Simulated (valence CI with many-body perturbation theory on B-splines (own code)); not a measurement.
## Basis-set convergence for Fm LXXXVIII

Computed by configuration interaction combined with many-body perturbation theory (CI+MBPT): three valence electrons over a frozen Dirac-Fock core [Ne], radial functions for each j: 9 s, 9 p, 8 d, 6 f, 3 g, 1 h, with the one-electron correlation potential Σ1, the two-electron term Σ2, the three-electron term Σ3, Breit, model QED; selected CI, second order for the rest, scaled by the run's own slope (own B-spline code, finite nucleus).

The last digits are not significant, and no measured levels were compared; by estimate large intervals hold to a few tenths of a per cent, small ones and those within an open d or f shell to about a per cent.

The reference run has the lowest level (3s^2 3p1/2) J=1/2 and an ionisation energy of 14402.1 eV. Its largest variational space holds 8373 state functions.

Levels are named by their leading jj configuration (3d3/2^4 stands for four electrons in 3d with j = 3/2), which in mixed levels can hold well under half, so a name can repeat and another be missing. Letters in brackets count levels of one name in rising energy.

Changed runs:
A. basis 6 s, 6 p, 5 d, 3 f, 1 g
B. basis 5 s, 5 p, 4 d, 2 f

Excitation energies of the reference run in cm⁻¹, and shifts in cm⁻¹:

```tsv
Level	Reference	A	B
(3s 3p1/2^2) J=1/2	2267180	-80	-167
(3s^2 3p3/2) J=3/2	13092300	-31	-138
(3s 3p1/2 3p3/2) J=3/2 [a]	14966700	-238	-791
(3s 3p1/2 3p3/2) J=5/2	15192800	-3.4	-189
(3s 3p1/2 3p3/2) J=3/2 [b]	15368200	-23	-199
(3s 3p1/2 3p3/2) J=1/2	15553600	-6.7	-41
(3s^2 3d3/2) J=3/2	15947300	+300	+912
(3s 3p1/2 3d3/2) J=3/2 [a]	17433800	-141	-560
(3s 3p1/2 3d3/2) J=5/2	17679100	+134	+128
(3p1/2^2 3p3/2) J=3/2	17685300	-102	-299
(3s 3p1/2 3d3/2) J=1/2	18025300	+227	+473
(3s 3p1/2 3d3/2) J=3/2 [b]	18192400	+230	+771
Ionisation energy (eV)	14402.1	-0.021	-0.086
```

Timing: 3 timed runs behind this needed 8.9 to 16 s of wall time each, on one thread of Arm Neoverse V1. The hosts were shared, so the times are rough.
